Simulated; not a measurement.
The numbers below are computed, except where a source is named.
Ionisation ladder of scandium, from Sc VIII to Sc XIV. Each ion is in the ground configuration listed by NIST, and IE = E(next ion) - E(this ion). Code: a radial shooting solver on a logarithmic mesh with Libxc functionals. Model: non-relativistic Kohn-Sham, PBE, spin-polarised, spherical densities, point nucleus; open shells are filled with parallel spins first.

species,configuration,"IE, Delta-SCF (eV)",<r> HOMO (bohr),"IE, NIST (eV)",kind,error (eV)
Sc VIII,[Ne] 3s2 3p2,158.30,0.991,158.1,semi-emp.,+0.2
Sc IX,[Ne] 3s2 3p1,180.02,0.965,180.0,exp.,0.0
Sc X,[Ne] 3s2,224.26,0.931,225.18,semi-emp.,-0.9
Sc XI,[Ne] 3s1,249.92,0.912,249.80,semi-emp.,+0.1
Sc XII,[Ne],686.55,0.302,687.4,exp.,-0.8
Sc XIII,[He] 2s2 2p5,757.27,0.295,758,semi-emp.,-0.4
Sc XIV,[He] 2s2 2p4,828.64,0.289,833,semi-emp.,-4.6

Reference values: NIST Atomic Spectra Database (exp. = measured, semi-emp. = semi-empirical, theory = theoretical value adopted there). Errors are taken from the NIST values before rounding. The ionisation energy per charge of the ion left behind rises most, in proportion, at Sc XII ([Ne]), from 22.720 to 57.213 eV. Against the entries that are not theoretical the mean signed error is -0.1 % and the largest -0.5 %. Open shells are spherical and high-spin; term and fine-structure splittings are not resolved.

Timing: 8 timed runs behind this took 0.08 to 4.5 s of wall time each (median 0.11 s), on one thread (processor not recorded).
